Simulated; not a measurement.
Reactions of C3H8MgO2 (`CC(C)[O][Mg][OH]`).

Program: an electronic-structure code. Geometries: PBE0-D4/def2-TZVP. ΔE: electronic, gas phase. CCSD(T)/CBS adds triple-zeta CCSD(T) − MP2 to the extrapolated MP2 energy (def2 sets, frozen cores). This one scheme is used for every species. DFT in def2-TZVPP. B3LYP here is the variant with VWN-RPA as its local correlation; programs differ in this. Elements past krypton have def2 core potentials. For Br, Mg, Sn, Zr outer-core shells are correlated without core-valence functions, which leaves a few kJ/mol of doubt a bond. Scalar relativity is left out up to krypton. Each species was taken in one conformer, which may not be the lowest.

```csv
reaction,B3LYP-D4 (kcal/mol),CCSD(T)/CBS(def2) (kcal/mol)
`CC(C)[O][Mg][OH]` → `[OH][Mg][OH]` + propene,15.0,16.4
`CC(C)[O][Mg][OH]` + H–F → `CC(C)[O][Mg][F]` + H₂O,-15.2,-14.2
`CC(C)[O][Mg][OH]` + `[OH][Zr]([OH])([SH])[Cl]` → `[OH][Mg][SH]` + `CC(C)[O][Zr]([OH])([OH])[Cl]`,-15.4,-14.6
`CC(C)[O][Mg][OH]` + HCl → `CC(C)Cl` + `[OH][Mg][OH]`,-5.3,-5.5
`CC(C)[O][Mg][OH]` + `[F][AlH][F]` → `C[CH](C)[Al]([F])[F]` + `[OH][Mg][OH]`,-11.6,-11.7
`CC(C)[O][Mg][OH]` + `CCC[SiH3]` → `CC(C)[O][MgH]` + `OCCC[SiH3]`,46.1,49.0
`CC(C)[O][Mg][OH]` + `CC(C)OB(N)F` → `CC(C)[O][Mg][O]C(C)C` + `NB(O)F`,2.3,1.4
`CC(C)[O][Mg][OH]` + `[F][Zn][Br]` → `[OH][Mg][Br]` + `CC(C)[O][Zn][F]`,4.2,6.1
`CC(C)[O][Mg][OH]` + HCl → `CC(C)[O][Mg][Cl]` + H₂O,-19.8,-20.2
`CC(C)[O][Mg][OH]` + `[F][Sn][Cl]` → `[OH][Mg][F]` + `CC(C)[O][Sn][Cl]`,-7.6,-7.0
```

Largest T1 diagnostic: 0.017, for `[OH][Zr]([OH])([SH])[Cl]`.

Wall times of runs on species here (2 to 23 atoms): PBE0-D4/def2-TZVPP single point (26 runs), 0.15 to 11 s each on 2 to 4 threads, plus one NVIDIA H100 GPU for 5 of the runs; PBE0-D4/def2-TZVP vibrational analysis (20 runs), 0.8 s to 4.6 min each on 2 to 4 threads, plus one NVIDIA H100 GPU for one of the runs. They ran on various AMD EPYC and Arm Neoverse processors (where recorded). Some hosts and some GPUs were shared, and the program was a development build.
